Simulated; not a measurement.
Reactions of C₃H₁₁AlSi (`C[Si](C)(C)[AlH2]`).

Isolated molecules relaxed with PBE0-D4/def2-TZVP; ΔE leaves out vibrations. CBS: MP2 limit from def2 TZ/QZ plus the TZ coupled-cluster correction, frozen cores. This one scheme is used for every species, atoms too. For atomizations the MP2-based limit and the directly extrapolated one differ by several kJ/mol either way, and by 10 to 25 for some Ge, Se and Sn compounds, so smaller differences from it don't rank the levels. Double bonds are as drawn, so ΔE can hold a change between cis and trans. DFT in def2-TZVPP. No spin–orbit coupling; open shells (•) take unrestricted orbitals. Spin–orbit coupling would lower the free atoms: a little for Al, C, Si. One conformer a species, not always the lowest.

```
                                                                    reaction  PBE-D4 (kJ/mol)
`C[Si](C)(C)[AlH2]` + `O/C=N/[SiH3]` → `[AlH2][O]/C=N\[SiH3]` + `C[SiH](C)C`             -111
                       `C[Si](C)(C)[AlH2]` + H–F → `C[Si](C)(F)[AlH2]` + CH₄             -139
                      `C[Si](C)(C)[AlH2]` + HCl → `C[Si](C)(C)Cl` + `[AlH3]`             -112
     `C[Si](C)(C)[AlH2]` + `BN[SiH2]C` → `BN([SiH2]C)[Si](C)(C)C` + `[AlH3]`              -49
                              `C[Si](C)(C)[AlH2]` → Al• + 3 C• + 11 H• + Si•             5614
                 `C[Si](C)(C)[AlH2]` → `C[SiH](C)[AlH2]` + `[CH2]` (triplet)              480
  `C[Si](C)(C)[AlH2]` + `[F][AlH][F]` → `C[Si](C)(C)[Al]([F])[F]` + `[AlH3]`              -15
   `C[Si](C)(C)[AlH2]` + `C[NH][AlH2]` → `C[N]([AlH2])[AlH2]` + `C[SiH](C)C`              -82
    `C[Si](C)(C)[AlH2]` + `C=C[SiH2]S` → `C=C[SiH2][S][AlH2]` + `C[SiH](C)C`             -129
`C[Si](C)(C)[AlH2]` + `N[Si](O)(F)Cl` → `CO[Si](N)(F)Cl` + `C[SiH](C)[AlH2]`               90
```

Give the CCSD(T)/CBS values in the same order. (Best estimate.)

Computed: -134, -144, -128, -71, 5589, 474, -12, -100, -143, 93 kJ/mol.

Largest T1 diagnostic: 0.018, for Al•.

Wall-clock times of runs on species here (2 to 24 atoms): PBE-D4/def2-TZVPP single point (22 runs), 0.2 to 6 s each on 2 to 5 threads, plus one NVIDIA H100 GPU for 2 of the runs; PBE0-D4/def2-TZVP vibrational analysis (19 runs), 1.2 s to 5.8 min each on 2 to 4 threads, plus one NVIDIA H100 GPU for one of the runs. They ran on various AMD EPYC and Arm Neoverse processors (where recorded). Some hosts and some GPUs were shared, so the times are rough. The program was a development build.
